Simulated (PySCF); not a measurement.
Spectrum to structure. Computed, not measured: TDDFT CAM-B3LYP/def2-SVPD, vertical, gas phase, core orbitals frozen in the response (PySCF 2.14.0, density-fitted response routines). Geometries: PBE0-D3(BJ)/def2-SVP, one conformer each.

| state | λ (nm) | f |
| --- | --- | --- |
| S1 | 200.8 | 0.0014 |
| S2 | 192.0 | 0.0027 |
| S3 | 169.7 | 0.0011 |
| S4 | 165.4 | 0.017 |
| S5 | 160.7 | 0.0001 |
| S6 | 157.4 | 0.0039 |
| S7 | 156.3 | 0.012 |
| S8 | 153.9 | 0.014 |
| S9 | 152.0 | 0.043 |
| S10 | 150.1 | 0.022 |

Triplets computed (Tamm–Dancoff): 5.69, 6.00, 7.12, 7.25 eV.

**Question.** Which candidate is it?
A. `[H][Si](OCC)(OCC)OCC`
B. `CC(=O)c1noc(C)n1`
C. `CB(C)C1COBOC1`

**Answer.** C. Its S1 lies at 6.17 eV; the nearest of the others has S1 at 7.98 eV. S1 is HOMO→LUMO (65%), HOMO-1→LUMO (22%). Löwdin shares by element: HOMO carbon 28% or more, oxygen 19% or more, boron 14% or more (atoms not listed hold the other 39%); LUMO boron 37% or more, carbon 31% or more (atoms not listed hold the other 32%). At the same level the other candidates give, for their lowest levels:
- `CC(=O)c1noc(C)n1`: 320 nm (f 0.000); 216 nm (f 0.003); 200 nm (f 0.052); 184 nm (f 0.001); 180 nm (f 0.000); T1 3.34 eV; HOMO -9.30, LUMO -0.88 eV
- `[H][Si](OCC)(OCC)OCC`: 155 nm (f 0.012); 155 nm (f 0.009); 154 nm (f 0.012); 149 nm (f 0.023); 148 nm (f 0.024); T1 7.75 eV; HOMO -9.54, LUMO 1.36 eV


Timing: 3 timed runs behind this (TDDFT CAM-B3LYP/def2-SVPD; inputs of 15 to 26 atoms) took 65 s to 7.9 min of wall time each, on 1 to 2 threads of AMD EPYC 9R45 or Arm Neoverse V2 (where recorded). Some hosts were shared, so the times are rough.
